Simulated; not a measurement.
Reactions of AlH$_{4}$N, SMILES `[NH2][AlH2]`.

Isolated molecules relaxed with PBE0-D4/def2-TZVP; ΔE leaves out vibrations. CCSD(T)/CBS is the MP2 limit (def2-TZVPP, def2-QZVPP) plus CCSD(T) − MP2 in def2-TZVPP, frozen cores. This one scheme is used for every species. Double bonds are as drawn, so ΔE can hold a change between cis and trans. DFT in def2-TZVPP. No spin–orbit coupling; open shells (•) take unrestricted orbitals. Each species was taken in one conformer, which may not be the lowest. Close contacts that the SMILES don't draw, and that count in the energies: Al···Cl 2.52 Å in `C[SiH](Cl)[SiH2][AlH2]`.

```json
{"reaction": "`[NH2][AlH2]` + `F[C](F)F`• → `[NH2][AlH]`• + `FC(F)F`", "CCSD(T)/CBS(def2) (kJ/mol)": "?"}
{"reaction": "`[NH2][AlH2]` + `C[SiH](O)F` → `C[SiH](F)[O][AlH2]` + NH₃", "CCSD(T)/CBS(def2) (kJ/mol)": "?"}
{"reaction": "`[NH2][AlH2]` + `BCN[SiH3]` → `B[CH2][AlH2]` + `NN[SiH3]`", "CCSD(T)/CBS(def2) (kJ/mol)": "163"}
{"reaction": "`[NH2][AlH2]` + `CN/C=C/C=O` → `O=C/C=[CH]/[AlH2]` + `CNN`", "CCSD(T)/CBS(def2) (kJ/mol)": "250"}
{"reaction": "`[NH2][AlH2]` + `C[SiH](Cl)[SiH2]O` → `C[SiH](Cl)[SiH2][AlH2]` + `NO`", "CCSD(T)/CBS(def2) (kJ/mol)": "378"}
{"reaction": "`[NH2][AlH2]` + `COC(=O)C1CC1` → `[NH2][AlH][CH]1CC1` + `COC=O`", "CCSD(T)/CBS(def2) (kJ/mol)": "-1"}
```

Question: Fill in the missing values. (Best estimate.)

Answer: The calculation gave: `[NH2][AlH2]` + `F[C](F)F`• → `[NH2][AlH]`• + `FC(F)F`: -100.2 kJ/mol; `[NH2][AlH2]` + `C[SiH](O)F` → `C[SiH](F)[O][AlH2]` + NH₃: -68.2 kJ/mol.

Largest T1 diagnostic: 0.015, for `COC=O`.

Wall-clock times of runs on species here (4 to 15 atoms): PBE0-D4/def2-TZVPP single point (19 runs), 0.46 to 4.7 s each on 2 to 4 threads, plus one NVIDIA H100 GPU for one of the runs; PBE0-D4/def2-TZVP vibrational analysis (15 runs), 7.5 s to 4.7 min each on 2 to 4 threads, plus one NVIDIA H100 GPU for one of the runs. They ran on various AMD EPYC, Arm Neoverse and Intel Xeon processors (where recorded). Some hosts and some GPUs were shared with other jobs. The program was a development build.
